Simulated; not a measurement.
One start relaxed at several levels (unnamed code in def2-TZVP; the program runs unrestricted): C2H6Si, multiplicity 3.

```xyz
9

C      1.5277     0.1626     0.0756
Si     0.1481    -0.8628    -0.6665
C     -1.5504    -0.1964    -0.1307
H      2.4831    -0.2381    -0.2600
H      1.4876     0.1101     1.1594
H      1.4110     1.1765    -0.2862
H     -1.6022     0.8531    -0.4161
H     -1.5874    -0.2250     1.0352
H     -2.3175    -0.7800    -0.5107
```
Charge 0, spin multiplicity 3.

Bonds are judged by distance (1.2 times the sum of covalent radii, 1.32 for bridging hydrogen, 1.5 where pieces are held stiffly; atoms across a flat four-ring of two O, N, S or halogen bridges, and doubly bridged s-block atoms, are not joined).

The multiplicity alone is fixed; the levels may sit in different spatial states.

| level | first stationary point | lowering from it (kcal/mol) | final structure | point group | C–Si bonds (Å) | C–H bonds (Å) | lowest mode (cm⁻¹) | rough cost (core-s, shared machine) |
|---|---|---|---|---|---|---|---|---|
| PBE | minimum | 0.0 | same bonds | C2v | 1.902 | 1.099 to 1.101 | 99 | 100 |
| r2SCAN | minimum | 0.0 | same bonds | C2v | 1.888 | 1.092 to 1.094 | 104 | 200 |
| B3LYP (VWN5) | minimum | 0.0 | same bonds | C2v | 1.901 | 1.091 to 1.093 | 103 | 200 |
| PBE0 | minimum | 0.0 | same bonds | C2v | 1.888 | 1.092 to 1.093 | 106 | 200 |

At the end point <S²> = 2.00.
PBE: At this level the state lies 22.3 kcal/mol above the end found at multiplicity 1.
r2SCAN: At this level the state lies 17.7 kcal/mol above the end found at multiplicity 1.
B3LYP (VWN5): At this level the state lies 25.8 kcal/mol above the end found at multiplicity 1.
PBE0: At this level the state lies 21.0 kcal/mol above the end found at multiplicity 1.
